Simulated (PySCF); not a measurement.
Si(H)(F)2(NHSiH3) (F2H5NSi2), SMILES [SiH](N[SiH3])(F)F. Heavy atoms are numbered as in [SiH:1]([F:2])([F:3])[NH:4][SiH3:5]. Hydrogens are named by the atom that carries them.

Geometry optimised at PBE0-D3(BJ)/def2-SVP. One conformer was computed; it need not be the lowest.

Method: M06-2X/def2-TZVP (PySCF).

Atomic charges (e), one atom of each kind:

| atom | Mulliken | IAO | meta-Löwdin |
|---|---|---|---|
| Si1 (SiH) | 0.80 | 1.60 | 1.42 |
| F2 | -0.33 | -0.55 | -0.52 |
| N4 (NH) | -0.59 | -0.99 | -0.83 |
| Si5 (SiH3) | 0.28 | 0.81 | 0.65 |
| H on Si1 | -0.02 | -0.17 | -0.13 |
| H on N4 | 0.25 | 0.28 | 0.25 |
| H on Si5 | -0.03 | -0.15 | -0.11 |

Computed Mayer and Wiberg (Löwdin basis) orders of the bonds:
```csv
bond,Mayer,Wiberg
Si1–F2,1.08,1.69
Si1–F3,1.08,1.69
Si1–N4,1.18,1.47
N4–Si5,1.05,1.38
```
